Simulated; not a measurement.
Problem. Calculated with a radial shooting solver on a logarithmic mesh with Libxc functionals: scalar-relativistic Kohn-Sham, LB94 model potential, spin-polarised, spherical densities, finite nucleus; open shells are filled with parallel spins first (spin-orbit coupling, left out, can overturn this in heavy ions); Fermi nuclear charge, rms radius of each element as measured or else 0.836 A^(1/3) + 0.57 fm. Response by self-consistent Sternheimer equations with the Hartree and adiabatic LDA kernel, the relativistic mass of each level held fixed and spin-orbit coupling left out. For heavy and open-shell atoms this level of theory can miss by tens of per cent. Rank Fm, W2+, Zn, Po, S+, Ga2+, Pt (NIST ground configurations) by static dipole polarisability, largest first.

Solution. Fm 79.57, Po 42.10, Pt 30.89, Zn 28.20, W2+ 12.42, S+ 11.17, Ga2+ 7.886 bohr^3.

Cost: 7 timed runs behind this needed 0.39 to 2 s of wall time each (median 1.2 s), on one thread (processor not recorded).
